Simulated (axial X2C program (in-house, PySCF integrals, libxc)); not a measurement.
## Spin–orbit effects down a group: molecules with Mg (ions), HF

All values come from calculations with an axial X2C code built on PySCF integrals, spin-free (one-electron X2C) or two-component (2c: spin–orbit coupling with atomic mean-field Coulomb and Gaunt terms, which also bring small scalar terms), in Dyall basis sets with cores contracted in-house; open shells are unrestricted.

Basis sets: At dyall-cv3z, Br dyall-cv3z, Cl dyall-av3z, F dyall-av3z, I dyall-cv3z, Mg dyall-cv3z.

```
molecule  spin-free state  Re (Å)  ωe (cm⁻¹)  De (eV)  2c state  Re 2c (Å)  ωe 2c (cm⁻¹)  De 2c (eV)
    MgF⁺   M_S = 0, Λ = 0   1.673      888.0     2.47     Ω = 0      1.673         887.8        2.46
   MgCl⁺   M_S = 0, Λ = 0   2.104      578.3     1.96     Ω = 0      2.105         578.2        1.90
   MgBr⁺   M_S = 0, Λ = 0   2.248      465.2     1.63     Ω = 0      2.249         464.0        1.48
    MgI⁺   M_S = 0, Λ = 0   2.462      393.0     1.27     Ω = 0      2.468         386.7        0.99
   MgAt⁺   M_S = 0, Λ = 0   2.547      356.8     1.11     Ω = 0      2.602         309.6        0.53
```

Problem. Work out the shifts from the spin-free to the two-component result.

Solution. 

| molecule | 2c state | ΔRe (Å) | Δωe (cm⁻¹) | ΔDe (eV) |
| --- | --- | --- | --- | --- |
| MgF⁺ | Ω = 0 | 0.000 | -0.2 | -0.01 |
| MgCl⁺ | Ω = 0 | 0.001 | -0.1 | -0.06 |
| MgBr⁺ | Ω = 0 | 0.001 | -1.2 | -0.15 |
| MgI⁺ | Ω = 0 | 0.006 | -6.3 | -0.28 |
| MgAt⁺ | Ω = 0 | 0.055 | -47.2 | -0.58 |

Shifts of one unit in the last digit are rounding.

Fragments in 2c: Mg+ + F, Cl + Mg+, Br + Mg+, I + Mg+, At + Mg+. Each entry is the lowest single determinant of a limited PBE0 search at one distance. De goes to single-determinant-based atoms at the same level (for ions the charge split of lowest energy) and is withheld (n/a) where an atom does not fit its ground term or J level. Main or longest-lived isotopes.

Cost: 10 timed runs behind this (inputs of 2 atoms) needed 0.43 to 8.3 s of wall time each (median 2 s), on one thread of Arm Neoverse V1 or Arm Neoverse V2. The hosts were shared, so the times are rough.
